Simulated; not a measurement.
Results of a calculation; reference values are marked as such.
Species: Cf14+. Configuration: [Hg] 5f4 (not the ground configuration). Code: a radial shooting solver on a logarithmic mesh with Libxc functionals. Model: scalar-relativistic Kohn-Sham, LDA (Slater exchange, Perdew-Wang correlation), spin-polarised, spherical densities, finite nucleus; open shells are filled with parallel spins first (spin-orbit coupling, left out, can overturn this in heavy ions); Fermi nuclear charge, rms radius 5.84 fm (estimated from 0.836 A^(1/3) + 0.57 fm).

Normalised radial functions P(r) = r R(r), r in bohr:

```
   r/bohr * 5p down, o 5d up, + 6s up (the largest magnitude, 1.49, reaches the edge; | marks zero, & curves that meet)
 0.001816                             & +
 0.002403                             o* +
 0.003179                             o* +
 0.004207                             o* +
 0.005566                             o *+
 0.007364                             o  &
 0.009744                             o + *
  0.01289                             +o   *
  0.01706                            +|o     *
  0.02257                          +  | o     *
  0.02986                        +    |  o    *
  0.03951                         +   |    o*
  0.05228                            +|*      o
  0.06917                       *     |  +      o
  0.09153                  *          |     +   o
   0.1211                    *        |    &
   0.1602                         o+  |*
    0.212                o   +        |            *
   0.2805                o       +    |             *
   0.3712                           o*|      +
   0.4911         *                   |            + o
   0.6498  *                          |  +                    o
   0.8597          *   +              |                    o
    1.138        +             *      |           o
    1.505               +           * |   o
    1.991                        +    *o
    2.635                            +&
    3.486                             &
```

5p down: eigenvalue -509.04 eV, 3 radial nodes at r = 0.0548, 0.157, 0.367 bohr, <r> = 0.657 bohr, 90 % of the charge inside 0.929 bohr. 5d up: eigenvalue -372.58 eV, 2 radial nodes at r = 0.143, 0.384 bohr, <r> = 0.745 bohr, 90 % of the charge inside 1.07 bohr. 6s up: eigenvalue -277.24 eV, 5 radial nodes at r = 0.0137, 0.0571, 0.147, 0.320, 0.677 bohr, <r> = 1.13 bohr, 90 % of the charge inside 1.57 bohr.

Time and hardware: the calculation behind this took 0.59 s of wall time on one thread (processor not recorded).
